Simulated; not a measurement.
Consider the atomization: `[CH3][Al]1[CH2][SnH2]1` → Al• + 2 C• + 7 H• + Sn•.

Gas-phase electronic energies from the program, PBE0-D4/def2-TZVP geometries. CCSD(T)/CBS adds triple-zeta CCSD(T) − MP2 to the extrapolated MP2 energy (def2 sets, frozen cores). This one scheme is used for every species, atoms too. DFT in def2-TZVPP. No spin–orbit coupling; open shells (•) take unrestricted orbitals. Spin–orbit coupling would lower the free atoms: a little for Al, C; strongly for Sn. Elements past krypton have def2 core potentials. For Sn outer-core shells are correlated without core-valence functions, so the limit isn't a true one: a few kJ/mol of doubt a bond, and 10 to 20 or more in all where bonds break to atoms.

`[CH3][Al]1[CH2][SnH2]1`:

```xyz
11

C     0.343   -0.116    2.399
Al    0.078   -0.033    0.475
C    -0.304    1.059   -1.058
Sn   -0.089   -1.055   -1.856
H    -0.381   -0.798    2.854
H     0.237    0.866    2.867
H     1.339   -0.506    2.630
H     0.451    1.744   -1.449
H    -1.296    1.491   -1.202
H    -1.536   -1.540   -2.633
H     1.158   -1.112   -3.026
```

(1) What is ΔE at CCSD(T)/CBS? (An estimate is asked.)

(2) What do these levels give: LDA (SPW92), B2PLYP, BLYP, HF/def2-SVP, SCS-MP2/def2-QZVPP, CCSD/CBS(def2)? (Estimate.)

Largest T1 diagnostic among the species: 0.018.

Results:

(1) The program gave: +3474.3 kJ/mol.

(2) The program gave: LDA (SPW92) 3918.3, B2PLYP 3405.7, BLYP 3370.4, HF/def2-SVP 2531.7, SCS-MP2/def2-QZVPP 3442.5, CCSD/CBS(def2) 3423.3 kJ/mol.

Leaving LDA and LC-ωPBE aside and taking each functional with its dispersion term where it has one, the values, not all of them listed here, spread over 127.1 kJ/mol, from BHLYP-D4 to B97M-V. LDA lies +451.1 kJ/mol from PBE without D4, its usual overbinding. From r2SCAN to r2SCAN0 (25 % exact exchange), in def2-TZVPP and without D4, ΔE moves by −38.2 kJ/mol: exact exchange takes away binding that semilocal exchange gives to molecules.

For atomizations the MP2-based limit and the directly extrapolated one differ by several kJ/mol either way, and by 10 to 25 for some Ge, Se and Sn compounds, so smaller differences from it don't rank the levels.

Wall-clock times of runs on species here (11 atoms): LC-wPBE/def2-TZVPP single point, 1.6 s; BHLYP-D4/def2-TZVPP single point, 1.8 s; CCSD(T)/def2-SVP single point, 2.9 s; MP2/def2-QZVPP single point, 12 s; PBE0-D4/def2-TZVP relaxation, 15 s; PBE0-D4/def2-TZVP vibrational analysis, 80 s. They ran on 4 threads of Intel Xeon 6975P-C. The hosts were shared, and the program was a development build.
